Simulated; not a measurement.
Q: Spin polarisation of the 5f7 shell in neutral curium. Start: [Rn] 5f(up 3.5, down 3.5) 6d(up 0.5, down 0.5) 7s2; electrons of 5f are moved from spin down to spin up, other shells keep equal spins. Calculated with a radial shooting solver on a logarithmic mesh with Libxc functionals: scalar-relativistic Kohn-Sham, PBE, spin-polarised, spherical densities, finite nucleus; Fermi nuclear charge, rms radius of each element as measured or else 0.836 A^(1/3) + 0.57 fm. Estimate the energy gained and the exchange splitting at a moment of 7 Bohr magnetons.

A: At moment 7 the spin-polarisation energy is -7.060 eV and the 5f exchange splitting 4.039 eV, that is 0.577 eV per Bohr magneton; E = -I m^2/4 would give I = 0.576 eV.

Timing: of two timed runs behind this, the shorter took 0.47 s of wall time and the longer 0.48 s, on one thread (processor not recorded).
